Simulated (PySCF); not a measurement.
Structure from NMR data

The spectra below were simulated for a compound C4H9FO4Si.

¹H NMR (400 MHz, computed): δ 4.08 (s, 6H), 2.12 (s, 3H).

¹³C{¹H} NMR (computed): δ 174.5 (C), 54.0 (CH3, 2C), 24.2 (CH3).

Theoretical values (PySCF 2.14): GIAO PBE0/pcSseg-1 shieldings, geometry from GFN2-xTB. Equivalent nuclei averaged, gas phase, no relativistic terms, one conformer.

References, each an isolated molecule treated in the same way: TMS for ¹H (σref 31.72), ¹³C (σref 186.93).

Question: What is the structure?

Answer: 
The formula gives 1 degree of unsaturation (no ring in the answer). 3 carbon signals for 4 carbons: some carbons are equivalent by symmetry or fast rotation. Carbon types of the structure: 1 × C, 3 × CH3, which accounts for all hydrogens. δC 174.5: carbonyl carbon. δC 54.0: methyl carbon bonded to O; pulled downfield by the heteroatom. δC 24.2: methyl carbon α to a carbonyl; α to the electron-withdrawing carbonyl group. δH 4.08: hydrogen on a methyl carbon bonded to O; its carbon carries O, an electronegative neighbour. δH 2.12: hydrogen on a methyl carbon α to a carbonyl; α to C=O.

The compound is SMILES CO[Si](F)(OC)OC(C)=O.

The shifts were computed for this structure.

Splittings by ¹⁹F in the carbon and heteronuclear signals aren't shown, as no couplings were computed. Shifts are as computed. Against solution values, carbons near 30 ppm lie about +3 ppm off and those near 130 ppm about +5 ppm. Of 1211 compounds with measured shifts, 218 miss one by over three times the rms of a fit or turn the order of signals round; such compounds aren't used in these exercises. No couplings were computed; multiplicities are counted from neighbouring protons, with m where these are inequivalent, close in shift, in a saturated or five-membered ring or joined by F or P, and br s for small geminal =CH2 splittings.

Cost: the PBE0/pcSseg-1 NMR shielding run behind this (19 atoms in its input) took 63 s of wall time on one thread of Arm Neoverse V1, with a peak memory of 1.1 GiB. The host was shared, so the time is rough.
